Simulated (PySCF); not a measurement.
# Th(NH)2: one run

Th(NH)2 (singlet). PySCF 2.14.0, RKS B3LYP, Th Stuttgart RSC 1997 with ECP60, N def2-SVP, H def2-SVP; non-relativistic Hamiltonian with scalar-relativistic core potentials where named; density fitting; no spin-orbit coupling. Purpose: singlet excitations, Tamm-Dancoff B3LYP.

```python
mol = gto.M(atom='''
Th     1.03856    -0.01753    -0.00000
N     -0.06451     0.00109     1.66198
H     -0.83694     0.01413     2.34157
N     -0.06451     0.00109    -1.66198
H     -0.83694     0.01413    -2.34157''',
    basis={'Th': 'Stuttgart RSC 1997', 'N': 'def2-SVP', 'H': 'def2-SVP'},
    ecp={'Th': 'Stuttgart RSC 1997'},
    charge=0, spin=0)
mf = dft.RKS(mol, xc='B3LYP')
mf.grids.atom_grid = (50, 194)  # f atoms: unpruned, at least (60, 302)
mf = mf.density_fit()  # fitting sets: Th AutoAux, N def2-universal-JKFIT, H def2-universal-JKFIT
mf.conv_tol = 1e-08; mf.max_cycle = 55
mf.kernel(dm0)  # dm0: converged density of the relaxed state
td = mf.TDA(); td.nstates = 8; td.kernel()
```

Run from Python with OMP_NUM_THREADS=2; the lines above give its settings. Where DIIS fails, smearing, a level shift and second-order steps follow.
It took 58 s on 2 threads of Arm Neoverse V1, on a shared host, from an already converged density.

(1) Where do the frontier levels lie, over both spins?

(2) What does the SCF print?

(3) What are the Mulliken charges and spins?

(4) Which singlet excitations follow (Tamm-Dancoff, 8 states)?

The geometry was relaxed with PBE (Th Stuttgart RSC 1997 with ECP60, N def2-SVP, H def2-SVP).

Answers

(1) HOMO -5.59 eV, LUMO -2.29 eV. 

(2) 
```
init E= -518.354171420553
cycle= 1 E= -518.351222824357  delta_E= 0.00295  |g|= 0.151  |ddm|= 2.39
cycle= 2 E= -518.306534914079  delta_E= 0.0447  |g|= 0.47  |ddm|= 0.53
cycle= 3 E= -518.35674643535  delta_E= -0.0502  |g|= 0.0173  |ddm|= 0.421
cycle= 4 E= -518.35680071639  delta_E= -5.43e-05  |g|= 0.00617  |ddm|= 0.0331
cycle= 5 E= -518.356807307766  delta_E= -6.59e-06  |g|= 0.000821  |ddm|= 0.0172
cycle= 6 E= -518.356807505464  delta_E= -1.98e-07  |g|= 0.000179  |ddm|= 0.00417
cycle= 7 E= -518.356807512657  delta_E= -7.19e-09  |g|= 6.34e-05  |ddm|= 0.000416
Extra cycle  E= -518.356807511816  delta_E= 8.41e-10  |g|= 0.000102  |ddm|= 0.000388
converged SCF energy = -518.356807511816
```

(3) 
```json
{"atom": "Th1", "charge (e)": "0.742", "spin (e)": "0.000"}
{"atom": "N2", "charge (e)": "-0.469", "spin (e)": "0.000"}
{"atom": "H3", "charge (e)": "0.098", "spin (e)": "0.000"}
{"atom": "N4", "charge (e)": "-0.469", "spin (e)": "0.000"}
{"atom": "H5", "charge (e)": "0.098", "spin (e)": "0.000"}
```

(4) 
| state | eV | oscillator strength |
| --- | --- | --- |
| 1 | 2.32 | 0.0142 |
| 2 | 2.40 | 0.0050 |
| 3 | 2.46 | 0.0058 |
| 4 | 2.96 | 0.0000 |
| 5 | 3.75 | 0.0000 |
| 6 | 3.85 | 0.0111 |
| 7 | 3.86 | 0.0011 |
| 8 | 3.86 | 0.0046 |
Functionals without range separation put charge-transfer states too low; the basis has no diffuse functions.
